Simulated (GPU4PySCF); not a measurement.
Computed shifts of a molecule C7H18O3Si, PBE0/pcSseg-1 (GPU4PySCF), GIAO, gas phase, atoms alike by connectivity averaged where their shifts nearly agree, in ppm (number of nuclei): ¹³C: 62.5 (1), 61.7 (1), 61.4 (1), 19.9 (3), -8.1 (1). ²⁹Si: -39.3 (1). ¹H: 3.99 (1), 3.98 (1), 3.86 (1), 3.81 (1), 3.69 (1), 3.63 (1), 1.28 (9), 0.00 (3). References: ¹³C against TMS (σ = 186.3 ppm); ¹⁷O against H2O (σ = 334.2 ppm); ²⁹Si against TMS (σ = 352.7 ppm); ¹H against TMS (σ = 31.56 ppm), references at their B3LYP-D3(BJ)/def2-TZVP geometries, non-relativistic (references run with PySCF on processors). Geometry optimised at r2SCAN-D4/def2-TZVP. Other conformers were not sampled.

Task: Which molecule gave these data?
A) CO[Si](OC)(OC)C(C)(C)C
B) CC(C)O[Si](C)(O)OC(C)C
C) CCO[Si](C)(OCC)OCC
D) CCCC[Si](OC)(OC)OC

Result: C, CCO[Si](C)(OCC)OCC
